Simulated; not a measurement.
Values are calculated unless marked as measured or tabulated.
All-electron atom: Ce52+ in 1s1.5 2s2 2p2 3s0.5 (fractional occupations, a model configuration).

Level of theory: scalar-relativistic Kohn-Sham, PBE, spin-polarised, spherical densities, finite nucleus; open shells are filled with parallel spins first (spin-orbit coupling, left out, can overturn this in heavy ions); Fermi nuclear charge, rms radius 4.8771 fm (a radial shooting solver on a logarithmic mesh with Libxc functionals).

Energy parts (Ry):
total: -8677.7484
kinetic: 9410.0048
electron-nucleus: -18405.4997
Hartree: 432.1622
exchange-correlation: -114.4157

Orbitals (lengths in bohr, moments of r in powers of bohr; <r^-3> diverges for s and p1/2):
[
 {"orbital": "1s up", "occ.": "1", "eigenvalue (Ry)": "-3352.387", "<r^-3>": "-"},
 {"orbital": "1s down", "occ.": "0.5", "eigenvalue (Ry)": "-3342.061", "<r^-3>": "-"},
 {"orbital": "2s up", "occ.": "1", "eigenvalue (Ry)": "-792.4154", "<r^-3>": "-"},
 {"orbital": "2s down", "occ.": "1", "eigenvalue (Ry)": "-787.7190", "<r^-3>": "-"},
 {"orbital": "2p up", "occ.": "2", "eigenvalue (Ry)": "-753.0856", "<r^-3>": "9088"},
 {"orbital": "2p down", "occ.": "0", "eigenvalue (Ry)": "-747.5210", "<r^-3>": "9005"},
 {"orbital": "3s up", "occ.": "0.5", "eigenvalue (Ry)": "-336.3603", "<r^-3>": "-"},
 {"orbital": "3s down", "occ.": "0", "eigenvalue (Ry)": "-334.1728", "<r^-3>": "-"}
]

The highest occupied level is 3s up at -4576.4 eV. The configuration is held as typed, so some empty levels lie below it. The density falls to 0.001 e/bohr^3 at r = 0.58 bohr. Spin moment in Bohr magnetons: 3. The electron density at the nucleus is 3.11e+05 e/bohr^3 (large components only).

The calculation behind this took 0.08 s of wall time on one thread of Arm Neoverse V2. The host was shared, so the time is rough.
